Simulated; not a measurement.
Th, configuration [Rn] 6d2 7s2. Calculated with a radial shooting solver on a logarithmic mesh with Libxc functionals: Dirac Kohn-Sham, PBE, spin-unpolarised, spherical densities, point nucleus; open shells fill j = l - 1/2 first.

Radial electron density D(r) = 4 pi r^2 rho(r):

```
   r/bohr * D(r) (the largest magnitude, 170, reaches the edge; | marks zero)
 0.002772 |                      *
 0.003817 |                             *
 0.005257 |                                     *
 0.007182 |                                          *
  0.00989 |                                            *
  0.01362 |                                         *
  0.01876 |                                      *
  0.02583 |                                           *
  0.03557 |                                                    *
  0.04899 |                                                      *
  0.06746 |                                             *
   0.0929 |                                               *
   0.1279 |                                                     *
   0.1762 |                                      *
   0.2426 |                                 *
   0.3341 |                                    *
   0.4601 |                   *
   0.6337 |           *
   0.8727 |        *
    1.192 |   *
    1.642 |  *
    2.261 |*
    3.114 |*
    4.288 *
    5.905 *
    8.132 *
     11.2 *
```

D(r) has 4 maxima, at r = 0.00920, 0.0434, 0.121, 0.301 bohr, and minima at 0.0186, 0.0767, 0.215 bohr, inside which lie 2.06, 10.92, 30.06 electrons.

The calculation behind this took 0.22 s on one thread (processor not recorded).
